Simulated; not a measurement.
Program: an electronic-structure code.

The input (input.yaml):

```yaml
crystal:
  periodic: [false, false, false]
  atoms:
    - { symbol: B, position_ang: [0.173521, -0.53551, -0.009298] }
    - { symbol: H, position_ang: [0.263558, -1.361888, 0.861377] }
    - { symbol: O, position_ang: [0.963249, -0.451243, -1.090453] }
    - { symbol: H, position_ang: [1.64009, -1.137203, -1.105971] }
    - { symbol: F, position_ang: [-0.799141, 0.396878, 0.086407] }
    - { symbol: Cl, position_ang: [-0.001428, 2.994849, 1.832924] }
    - { symbol: H, position_ang: [-0.502747, 2.065518, 1.079815] }
basis:
  gaussian: { orbitals: cc-pVDZ }
hamiltonian:
  xc: pbe0
  dispersion: d4
neb:
  order_check: false
  images: 7
  f_tol: 0.2
  max_iterations: 8
  final_atoms:
    - { symbol: B, position_ang: [0.20199097, 0.82907141, -0.45205961] }
    - { symbol: H, position_ang: [-0.49469668, -0.59222404, 2.05599355] }
    - { symbol: O, position_ang: [1.36399738, 0.23429869, -0.77108047] }
    - { symbol: H, position_ang: [1.22613491, -0.6734654, -1.07329961] }
    - { symbol: F, position_ang: [-0.96934057, 0.19332782, -0.57460247] }
    - { symbol: Cl, position_ang: [0.20391698, 2.48650775, 0.12401717] }
  initial_path: idpp
```

Launched with:

```bash
$ dft run input.yaml --threads 1 --pin off --max-ram 2048MiB --backend cpu --events-out ev --progress --plain --runs-dir out
```

Problem. What happens when this is run?

Solution. The program refused the input.

```
Error: invalid value for `neb.final_atoms`: lists 6 atoms but crystal.atoms has 7 — the final endpoint must contain the same atoms in the same order
```

The PBE0-D4/cc-pVDZ path search behind this (7 atoms in its input) lasted 0.04 s of wall time on one thread of Intel Xeon Platinum 8259CL (Skylake/Cascade Lake). The host was shared with other jobs. The program was a development build.
